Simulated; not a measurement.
Input (CCSD(T,full)/cc-pwCVTZ):
A basis named .json is the Basis Set Exchange file of that set.

Input:
```yaml
crystal:
  periodic: [false, false, false]
  atoms:
    - {symbol: C, position_ang: [1.28908202, 0.05065326, -0.02399096]}
    - {symbol: C, position_ang: [0.04829639, -0.16914329, 0.32237893]}
    - {symbol: O, position_ang: [-1.03402321, 0.19774149, -0.43129402]}
    - {symbol: H, position_ang: [2.26967487, -0.13066286, 0.37328434]}
    - {symbol: H, position_ang: [-0.18180107, -0.67394422, 1.26367613]}
    - {symbol: H, position_ang: [-1.83995856, -0.06638461, 0.02306391]}
basis:
  gaussian:
    orbitals: cc-pwCVTZ.json
magnetization: {spin_polarized: true, initial_magnetization: 1}
correlation: {method: ccsd_t, frozen_orbitals: {C: 0, H: 0, O: 0}}
```

Output:

```
Functional definition: HF
integrals: 0.85 GiB planned
1009 factors; integrals over basis functions are off by at most 1.1e-3 eV
mean field: 0.47 GiB planned
mean field evaluation 1: about -4141.7036 eV, gradient 2.2e1 eV
mean field evaluation 2: about -4141.7073 eV, gradient 2.2e1 eV
mean field evaluation 4: about -4144.2005 eV, gradient 3.2e0 eV
mean field evaluation 8: about -4144.3614 eV, gradient 5.7e-1 eV
mean field evaluation 16: about -4144.4179 eV, gradient 1.5e-6 eV
mean field evaluation 32: about -4142.1120 eV, gradient 1.6e0 eV
mean field -4144.41787345 eV, -152.3045476620 hartree, gradient 1.6e-6 eV, S^2 0.928920; 1 other end points of the search recorded, 0 dependent functions left out
determinant -4144.41787345 eV, -152.3045476620 hartree, with singles and doubles -4163.57296674 eV, -153.0084843567 hartree
determinant -4142.22126807 eV, -152.2238239031 hartree, with singles and doubles -4161.45681055 eV, -152.9307170508 hartree
reference -4144.41787345 eV, -152.3045476620 hartree; 12, 11 occupied and 159, 160 virtual orbitals, 1009 factors
second order -18.27573982 eV of doubles, -0.00000000 eV of singles
coupled cluster: 1.57 GiB planned
cycle   1  -19.11449231 eV  change    -4.3e0 eV  update   2.6e-2
cycle   2  -19.18408692 eV  change   -7.0e-2 eV  update   7.1e-3
cycle   3  -19.18361494 eV  change    4.7e-4 eV  update   4.0e-3
cycle   4  -19.18745629 eV  change   -3.8e-3 eV  update   2.1e-3
cycle   5  -19.19083111 eV  change   -3.4e-3 eV  update   1.1e-3
cycle   6  -19.19241312 eV  change   -1.6e-3 eV  update   4.2e-4
cycle   7  -19.19295562 eV  change   -5.4e-4 eV  update   1.6e-4
cycle   8  -19.19311779 eV  change   -1.6e-4 eV  update   7.6e-5
cycle   9  -19.19311773 eV  change    5.7e-8 eV  update   3.5e-5
cycle  10  -19.19311244 eV  change    5.3e-6 eV  update   1.5e-5
coupled cluster: 1.59 GiB planned
perturbative correction -0.67709299 eV, -0.0248827085 hartree
Total energy: -4164.28807888 eV, -153.0347642430 hartree
```

The determinant is spin-contaminated: <S^2> is 0.93 against 0.75 for a pure state.
